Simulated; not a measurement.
Reactions of `B[SiH](F)[SiH2]N`.

Gas-phase electronic energies from the program, PBE0-D4/def2-TZVP geometries. CCSD(T)/CBS is the MP2 limit (def2-TZVPP, def2-QZVPP) plus CCSD(T) − MP2 in def2-TZVPP, frozen cores. This one scheme is used for every species. Elements past krypton have def2 core potentials. For Br, In outer-core shells are correlated without core-valence functions, which leaves a few kJ/mol of doubt a bond. Scalar relativity is left out up to krypton. Each species was taken in one conformer, which may not be the lowest. Close contacts that the SMILES don't draw, and that count in the energies: Br···B 2.66 Å in `B[SiH](F)Br`; S···B 2.09 Å in `B[SiH](F)[S][InH2]`; H···B 1.34 Å in `BB[SiH2]O`.

**Question.** Order these by ΔE at CCSD(T)/CBS, lowest first. (An estimate is asked.)
A. `B[SiH](F)[SiH2]N` + `OC[SiH2]Cl` → `BOC[SiH2]Cl` + `N[SiH2][SiH2]F`
B. `B[SiH](F)[SiH2]N` + `[SiH3][SiH2]Br` → `B[SiH](F)Br` + `N[SiH2][SiH2][SiH3]`
C. `B[SiH](F)[SiH2]N` + `CB[SiH2]O` → `C[SiH](F)[SiH2]N` + `BB[SiH2]O`
D. `B[SiH](F)[SiH2]N` + `[SH][InH2]` → `B[SiH](F)[S][InH2]` + `N[SiH3]`
E. `B[SiH](F)[SiH2]N` + `BCl` → `B[SiH](F)BCl` + `N[SiH3]`
F. `B[SiH](F)[SiH2]N` + `OCC#CF` → `BCC#CF` + `N[SiH2][SiH](O)F`
G. `B[SiH](F)[SiH2]N` + `OCNBCl` → `B[SiH](F)BCl` + `N[SiH2]NCO`

**Answer.** F (-54.5 kcal/mol), A (-40.1 kcal/mol), D (-29.6 kcal/mol), C (-12.5 kcal/mol), B (-4.6 kcal/mol), E (+2.2 kcal/mol), G (+18.3 kcal/mol).

Largest T1 diagnostic: 0.015, for `B[SiH](F)[S][InH2]`.

Wall times of runs on species here (4 to 13 atoms): PBE0-D4/def2-TZVPP single point (20 runs), 0.55 to 4.8 s each; MP2/def2-QZVPP single point (17 runs), 14 to 45 s each; PBE0-D4/def2-TZVP relaxation (20 runs), 3.1 s to 1.7 min each; PBE0-D4/def2-TZVP vibrational analysis (14 runs), 3.1 s to 3.6 min each. They ran on 2 to 4 threads of various Arm Neoverse and Intel Xeon processors (where recorded). Some hosts were shared with other jobs. The program was a development build.
